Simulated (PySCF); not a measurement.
Constitutional and geometric isomers with formula CHBO2. Isolated molecules, 0 K electronic values unless said otherwise. One relaxed conformer stands for each flexible species; it need not be the lowest. Strings in code marks are SMILES.

Quantity: electronic energy of isomers of CHBO2 relative to `O=BC=O`, in kcal/mol.

Case: `O=C=BO` (C–B–O–H torsion 180°). Geometry of `O=C=BO` (neutral, multiplicity 1, Å):

```xyz
5

O      2.3810     0.0898    -0.0342
C      1.2450    -0.0756    -0.1852
B     -0.2043     0.2202     0.3139
O     -1.3043    -0.2570    -0.2649
H     -2.1174     0.0227     0.1704
```

What is the computed electronic energy of isomers of CHBO2 relative to `O=BC=O` (B3LYP/3-21G // B3LYP-D3(BJ)/def2-TZVP (PySCF))?

47.7 kcal/mol.
